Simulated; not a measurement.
Relaxation of Ti(OH)4 (multiplicity 1). Method: r2SCAN/def2-TZVP, unrestricted as run.

Input:
```yaml
crystal:
  periodic: [false, false, false]
  atoms:
    - { symbol: Ti, position_ang: [0.0242, -0.0692, -0.0337] }
    - { symbol: O, position_ang: [1.3936, -0.3782, -1.1056] }
    - { symbol: H, position_ang: [2.2963, -0.2094, -1.1748] }
    - { symbol: O, position_ang: [0.5033, 0.0701, 1.5954] }
    - { symbol: H, position_ang: [0.55, 0.8612, 2.1993] }
    - { symbol: O, position_ang: [-0.7265, 1.4165, -0.4818] }
    - { symbol: H, position_ang: [-1.2727, 1.549, -1.2547] }
    - { symbol: O, position_ang: [-1.1916, -1.3764, -0.2148] }
    - { symbol: H, position_ang: [-1.5765, -1.8636, 0.4706] }
basis:
  gaussian: { orbitals: def2-TZVP }
hamiltonian:
  xc: r2scan
magnetization:
  spin_polarized: true
  initial_magnetization: 0
relax:
  f_tol: 0.004
  max_steps: 150
  escape_saddle: false
```

Output:

```
[...]
these checks for a lower state are left out or cut short: starts, cluster_reference, orbital_swaps, neighbouring_geometries, increment
integrals: 0.13 GiB planned
1193 factors; their error is unknown
mean field: 1.04 GiB planned
mean field -31373.94351680 eV, -1152.9711582196 hartree, gradient 2.7e-5 eV, S^2 0.000000; 0 other end points of the search recorded, 0 dependent functions left out
the calculation of the forces begins
reference -31373.94353584 eV, -1152.9711589194 hartree; 29, 29 occupied and 164, 164 virtual orbitals, 1193 factors
relax step  11: F+E_penalty+E_count = -31373.94351680 eV  Δ(F+E_penalty+E_count) = -1.858e-3 eV  max|allowed force component| = 9.057e-2 eV/Å  Δτ_max = 0.0474 Å  (35 SCF iters, accepted)
these checks for a lower state are left out or cut short: starts, cluster_reference, orbital_swaps, neighbouring_geometries, increment
integrals: 0.13 GiB planned
1193 factors; their error is unknown
mean field: 1.04 GiB planned
mean field evaluation 96: about -31373.9443 eV, gradient 1.3e-5 eV
mean field -31373.94426650 eV, -1152.9711857708 hartree, gradient 1.3e-5 eV, S^2 0.000000; 0 other end points of the search recorded, 0 dependent functions left out
the calculation of the forces begins
reference -31373.94428555 eV, -1152.9711864708 hartree; 29, 29 occupied and 164, 164 virtual orbitals, 1193 factors
relax step  12: F+E_penalty+E_count = -31373.94426650 eV  Δ(F+E_penalty+E_count) = -7.497e-4 eV  max|allowed force component| = 1.387e-1 eV/Å  Δτ_max = 0.0394 Å  (36 SCF iters, accepted)
these checks for a lower state are left out or cut short: starts, cluster_reference, orbital_swaps, neighbouring_geometries, increment
integrals: 0.13 GiB planned
1193 factors; their error is unknown
mean field: 1.04 GiB planned
mean field -31373.94526138 eV, -1152.9712223317 hartree, gradient 1.4e-5 eV, S^2 0.000000; 0 other end points of the search recorded, 0 dependent functions left out
the calculation of the forces begins
reference -31373.94528041 eV, -1152.9712230311 hartree; 29, 29 occupied and 164, 164 virtual orbitals, 1193 factors
relax step  13: F+E_penalty+E_count = -31373.94526138 eV  Δ(F+E_penalty+E_count) = -9.949e-4 eV  max|allowed force component| = 2.533e-2 eV/Å  Δτ_max = 0.0413 Å  (36 SCF iters, accepted)
these checks for a lower state are left out or cut short: starts, cluster_reference, orbital_swaps, neighbouring_geometries, increment
integrals: 0.13 GiB planned
1193 factors; their error is unknown
mean field: 1.04 GiB planned
mean field -31373.94546800 eV, -1152.9712299251 hartree, gradient 8.8e-6 eV, S^2 0.000000; 0 other end points of the search recorded, 0 dependent functions left out
the calculation of the forces begins
reference -31373.94548704 eV, -1152.9712306246 hartree; 29, 29 occupied and 164, 164 virtual orbitals, 1193 factors
relax step  14: F+E_penalty+E_count = -31373.94546800 eV  Δ(F+E_penalty+E_count) = -2.066e-4 eV  max|allowed force component| = 1.706e-2 eV/Å  Δτ_max = 0.0113 Å  (37 SCF iters, accepted)
these checks for a lower state are left out or cut short: starts, cluster_reference, orbital_swaps, neighbouring_geometries, increment
integrals: 0.13 GiB planned
1193 factors; their error is unknown
mean field: 1.04 GiB planned
mean field -31373.94552940 eV, -1152.9712321813 hartree, gradient 7.4e-6 eV, S^2 0.000000; 0 other end points of the search recorded, 0 dependent functions left out
the calculation of the forces begins
reference -31373.94554843 eV, -1152.9712328807 hartree; 29, 29 occupied and 164, 164 virtual orbitals, 1193 factors
relax step  15: F+E_penalty+E_count = -31373.94552940 eV  Δ(F+E_penalty+E_count) = -6.139e-5 eV  max|allowed force component| = 8.980e-3 eV/Å  Δτ_max = 0.0060 Å  (37 SCF iters, accepted)
these checks for a lower state are left out or cut short: starts, cluster_reference, orbital_swaps, neighbouring_geometries, increment
integrals: 0.13 GiB planned
1193 factors; their error is unknown
mean field: 1.04 GiB planned
mean field -31373.94559618 eV, -1152.9712346357 hartree, gradient 1.2e-5 eV, S^2 0.000000; 0 other end points of the search recorded, 0 dependent functions left out
the calculation of the forces begins
reference -31373.94561521 eV, -1152.9712353349 hartree; 29, 29 occupied and 164, 164 virtual orbitals, 1193 factors
relax step  16: F+E_penalty+E_count = -31373.94559618 eV  Δ(F+E_penalty+E_count) = -6.679e-5 eV  max|allowed force component| = 1.071e-2 eV/Å  Δτ_max = 0.0187 Å  (37 SCF iters, accepted)
these checks for a lower state are left out or cut short: starts, cluster_reference, orbital_swaps, neighbouring_geometries, increment
integrals: 0.13 GiB planned
1193 factors; their error is unknown
mean field: 1.04 GiB planned
mean field evaluation 128: about -31373.9455 eV, gradient 2.3e-1 eV
mean field -31373.94562502 eV, -1152.9712356953 hartree, gradient 8.4e-6 eV, S^2 0.000000; 0 other end points of the search recorded, 0 dependent functions left out
the calculation of the forces begins
reference -31373.94564404 eV, -1152.9712363944 hartree; 29, 29 occupied and 164, 164 virtual orbitals, 1193 factors
relax step  17: F+E_penalty+E_count = -31373.94562502 eV  Δ(F+E_penalty+E_count) = -2.884e-5 eV  max|allowed force component| = 1.526e-2 eV/Å  Δτ_max = 0.0104 Å  (38 SCF iters, accepted)
these checks for a lower state are left out or cut short: starts, cluster_reference, orbital_swaps, neighbouring_geometries, increment
integrals: 0.13 GiB planned
1193 factors; their error is unknown
mean field: 1.04 GiB planned
mean field -31373.94563966 eV, -1152.9712362332 hartree, gradient 8.7e-6 eV, S^2 0.000000; 0 other end points of the search recorded, 0 dependent functions left out
the calculation of the forces begins
reference -31373.94565868 eV, -1152.9712369323 hartree; 29, 29 occupied and 164, 164 virtual orbitals, 1193 factors
relax step  18: F+E_penalty+E_count = -31373.94563966 eV  Δ(F+E_penalty+E_count) = -1.464e-5 eV  max|allowed force component| = 1.196e-2 eV/Å  Δτ_max = 0.0061 Å  (38 SCF iters, accepted)
these checks for a lower state are left out or cut short: starts, cluster_reference, orbital_swaps, neighbouring_geometries, increment
integrals: 0.13 GiB planned
1193 factors; their error is unknown
mean field: 1.04 GiB planned
mean field -31373.94565440 eV, -1152.9712367749 hartree, gradient 8.3e-6 eV, S^2 0.000000; 0 other end points of the search recorded, 0 dependent functions left out
the calculation of the forces begins
reference -31373.94567342 eV, -1152.9712374739 hartree; 29, 29 occupied and 164, 164 virtual orbitals, 1193 factors
relax step  19: F+E_penalty+E_count = -31373.94565440 eV  Δ(F+E_penalty+E_count) = -1.474e-5 eV  max|allowed force component| = 4.863e-3 eV/Å  Δτ_max = 0.0085 Å  (38 SCF iters, accepted)
these checks for a lower state are left out or cut short: starts, cluster_reference, orbital_swaps, neighbouring_geometries, increment
integrals: 0.13 GiB planned
1193 factors; their error is unknown
mean field: 1.04 GiB planned
mean field -31373.94565964 eV, -1152.9712369677 hartree, gradient 8.5e-6 eV, S^2 0.000000; 0 other end points of the search recorded, 0 dependent functions left out
the calculation of the forces begins
reference -31373.94567866 eV, -1152.9712376666 hartree; 29, 29 occupied and 164, 164 virtual orbitals, 1193 factors
relax step  20: F+E_penalty+E_count = -31373.94565964 eV  Δ(F+E_penalty+E_count) = -5.246e-6 eV  max|allowed force component| = 2.180e-3 eV/Å  Δτ_max = 0.0077 Å  (38 SCF iters, accepted)
integrals: 0.13 GiB planned
1193 factors; their error is unknown
mean field: 1.04 GiB planned
mean field evaluation 160: about -31373.8774 eV, gradient 4.8e0 eV
mean field -31373.94565964 eV, -1152.9712369677 hartree, gradient 7.1e-5 eV, S^2 0.000000; 1 other end points of the search recorded, 0 dependent functions left out
the calculation of the forces begins
reference -31373.94567866 eV, -1152.9712376666 hartree; 29, 29 occupied and 164, 164 virtual orbitals, 1193 factors
Total energy: -31373.94567866 eV, -1152.9712376666 hartree
Atom 0 at     0.065316    -0.114427    -0.079301 Å, force     0.001403     0.000385    -0.002180 eV/Å
Atom 1 at     1.493471    -0.598087    -1.091235 Å, force     0.000066     0.001188     0.000761 eV/Å
Atom 2 at     2.315862    -0.115064    -1.214542 Å, force    -0.001195    -0.000602     0.000034 eV/Å
Atom 3 at     0.568356     0.114034     1.646099 Å, force     0.000026    -0.001211     0.001186 eV/Å
Atom 4 at     0.428017     0.887504     2.199931 Å, force    -0.000347     0.000718    -0.000562 eV/Å
Atom 5 at    -0.602172     1.470318    -0.647672 Å, force    -0.000036    -0.001012     0.000515 eV/Å
Atom 6 at    -1.446972     1.668057    -1.061197 Å, force     0.000109     0.000419    -0.000013 eV/Å
Atom 7 at    -1.183198    -1.414431    -0.223739 Å, force    -0.000172    -0.000250    -0.000503 eV/Å
Atom 8 at    -1.638580    -1.897904     0.471557 Å, force     0.000147     0.000365     0.000762 eV/Å
Dipole moment:    -0.237162     0.321295     0.253025 e Å
```

Vibrations at the relaxed geometry, end of the output:

```
Atom 0 at     0.065315    -0.114427    -0.079301 Å, force     0.001221     0.000233    -0.002078 eV/Å
Atom 1 at     1.493471    -0.598087    -1.091235 Å, force     0.000129     0.001188     0.000720 eV/Å
Atom 2 at     2.315862    -0.115064    -1.214542 Å, force    -0.001198    -0.000604     0.000030 eV/Å
Atom 3 at     0.568356     0.114034     1.646099 Å, force     0.000099    -0.001149     0.001188 eV/Å
Atom 4 at     0.428017     0.887504     2.199931 Å, force    -0.000374     0.000698    -0.000573 eV/Å
Atom 5 at    -0.602172     1.470318    -0.647672 Å, force    -0.000035    -0.000906     0.000496 eV/Å
Atom 6 at    -1.446972     1.668057    -1.061197 Å, force     0.000131     0.000424    -0.000017 eV/Å
Atom 7 at    -1.183198    -1.414431    -0.223739 Å, force    -0.000119    -0.000254    -0.000535 eV/Å
Atom 8 at    -1.638580    -1.897905     0.471557 Å, force     0.000146     0.000371     0.000769 eV/Å
Dipole moment:    -0.237165     0.321294     0.253029 e Å
Vibrations: 85.40 161.83 173.13 179.04 194.05 204.78 239.53 259.98 292.98 440.92 444.71 461.45 474.21 696.82 759.37 767.21 782.48 3858.12 3861.26 3863.77 3870.28 cm⁻¹, zero-point energy 1.368247 eV
```

Outcome: the intended bonds are there, in a shape that is tetrahedral; minimum. No other multiplicity that converged ends lower. <S²> = 0.00. Bonds are judged by distance (1.2 times the sum of covalent radii, 1.32 for bridging hydrogen, 1.5 where pieces are held stiffly; atoms across a flat four-ring of two O, N, S or halogen bridges, and doubly bridged s-block atoms, are not joined).
